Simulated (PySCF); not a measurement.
**How methods differ on the excitation energy of Rn⁺**

Rn⁺ [Xe] 4f14 5d10 6s2 6p5 (2P) → Rn⁺ [Xe] 4f14 5d10 6s1 6p5 7s1 (4P), as a difference of total energies. Calculation: PySCF 2.14, in aug-cc-pVTZ-DK3 (9s8p6d3f, 84 functions); scalar relativity by spin-free X2C-1e. Correlated levels: valence: [Xe] 4f14 5d10 frozen. The calculations carry no spin-orbit coupling.

```json
{"method": "UHF", "excitation energy (eV)": "26.330"}
{"method": "LDA", "excitation energy (eV)": "25.646"}
{"method": "PBE", "excitation energy (eV)": "25.357"}
{"method": "PBE0", "excitation energy (eV)": "25.843"}
{"method": "r2SCAN", "excitation energy (eV)": "25.887"}
{"method": "PBEsol", "excitation energy (eV)": "25.476"}
{"method": "BHandHLYP", "excitation energy (eV)": "26.310"}
{"method": "MP2 (valence)", "excitation energy (eV)": "27.147"}
{"method": "SCS-MP2 (valence)", "excitation energy (eV)": "27.452"}
```

Task: How much does correlation contribute at MP2 (valence)?

Result: 27.147 − (26.330) = 0.817 eV, measured against UHF.

A first-order spin-orbit estimate (lowest level to lowest level, LS coupling) adds -0.126 eV.

The upper state lies above the first ionisation limit, where it may autoionise and the basis confines it. A Rydberg-like electron needs more diffuse functions than a valence basis has.

The promoted electron is Rydberg-like, and one or two diffuse shells describe it only roughly, which tends to raise the upper state.
